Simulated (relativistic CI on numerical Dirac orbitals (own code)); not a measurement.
Calculated at this level of theory: Dirac-Coulomb-Breit CI, separate exchange-only KLI orbitals for each configuration, model QED (radiative potential, 1s self-energy scaled to tabulated hydrogen-like ionisation energies), unscaled Slater integrals (own radial code, finite nucleus).

The strongest absorption lines from the ground level of an ion, among the configurations computed and to levels below about 1290 eV (vacuum wavelength in Å, gf): 16.805 (0.00019), 23.647 (0.00089), 44.457 (2.2), 132.39 (0.26).

Task: Which ion is it?
A. Bk35+
B. Nh51+
C. Db43+
D. Db41+

Result: C. Db43+ has 62 electrons and the ground level 4f¹⁴5s² ¹S0; the strongest line goes to 4f¹⁴5s5p ¹P°1. The pattern of lines fixes the number of electrons, and along that sequence the line energies rise steadily with the charge (about as its square where n changes within one kind of shell, about linearly where n is kept but much faster in heavy ions where fine structure, which grows about as Z⁴, sets the gap, and irregularly where shells cross), which fixes Z. Configurations outside the model, such as inner-shell arrays, can give stronger lines. At this charge energies of transitions that change n are usually good to better than 1 %, and those within a shell (Δn = 0) to a few per cent.

LS names give the leading component of a level, which can be under half, so a name can repeat, a term be missing and a line seem to break the LS rules.

Timing: the run behind this took 1.6 s of wall time on one thread of Arm Neoverse V2. The host was shared with other jobs.
